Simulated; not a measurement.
All-electron atom: Sg+ in [Rn] 5f14 6d3 7s2.

Calculated with a radial shooting solver on a logarithmic mesh with Libxc functionals: Dirac Kohn-Sham, exchange-only LDA, spin-unpolarised, spherical densities, point nucleus; open shells fill j = l - 1/2 first.

Energy parts (eV):
total: -1110131.52
kinetic: 1518215.17
electron-nucleus: -3014127.79
Hartree: 402063.20
exchange: -16282.10

Orbitals (lengths in bohr, moments of r in powers of bohr; <r^-3> diverges for s and p1/2):
orbital,occ.,eigenvalue (eV),<r>,<r^-3>,small-component weight
1s1/2,2,-165825.3,0.01082,-,1.81e-01
2s1/2,2,-32819.25,0.04453,-,4.39e-02
2p1/2,2,-31754.95,0.03521,-,4.40e-02
2p3/2,4,-23767.29,0.04758,59850,3.45e-02
3s1/2,2,-8648.227,0.1173,-,1.53e-02
3p1/2,2,-8171.588,0.1092,-,1.53e-02
3p3/2,4,-6263.992,0.1313,15830,1.24e-02
3d3/2,4,-5566.633,0.1122,2857,1.24e-02
3d5/2,6,-5220.033,0.1184,1994,1.17e-02
4s1/2,2,-2388.808,0.2523,-,5.86e-03
4p1/2,2,-2167.161,0.2488,-,5.75e-03
4p3/2,4,-1635.737,0.2900,4507,4.65e-03
4d3/2,4,-1302.774,0.2822,787.8,4.43e-03
4d5/2,6,-1212.570,0.2936,531.3,4.20e-03
4f5/2,6,-773.7758,0.2739,141.6,3.85e-03
4f7/2,8,-747.8864,0.2792,129.6,3.75e-03
5s1/2,2,-584.8901,0.5051,-,2.14e-03
5p1/2,2,-490.5518,0.5174,-,2.02e-03
5p3/2,4,-344.8146,0.6019,1226,1.59e-03
5d3/2,4,-211.1462,0.6471,188.5,1.35e-03
5d5/2,6,-190.0837,0.6744,124.1,1.26e-03
5f5/2,6,-38.0952,0.8546,21.14,8.00e-04
5f7/2,8,-34.3970,0.8791,18.82,7.62e-04
6s1/2,2,-97.6754,1.081,-,5.58e-04
6p1/2,2,-67.3942,1.182,-,4.64e-04
6p3/2,4,-42.1522,1.445,195.4,3.10e-04
6d3/2,3,-11.3665,2.115,14.52,1.40e-04
6d5/2,0,-9.8335,2.281,8.679,1.19e-04
6f5/2,0,-0.9046,15.73,0.002135,1.26e-06
6f7/2,0,-0.9044,15.74,0.002162,1.26e-06
7s1/2,2,-13.1310,2.826,-,7.77e-05
7p1/2,0,-7.7446,3.497,-,4.86e-05
7p3/2,0,-5.6013,4.317,16.76,3.22e-05

The highest occupied level is 6d3/2 at -11.367 eV. For comparison, the ionisation energy in NIST's Atomic Spectra Database is 17.1 eV (semi-empirical). In exact Kohn-Sham theory the highest level is minus the ionisation energy, but local and semilocal functionals leave it too shallow, through self-interaction and a potential that decays too fast; potentials with the right tail come closer.

Beside tabulated values, note that spin-unpolarised runs miss the spin-polarisation part of the exchange energy of open shells.

Time and hardware: the run behind this needed 0.26 s on one thread (processor not recorded).
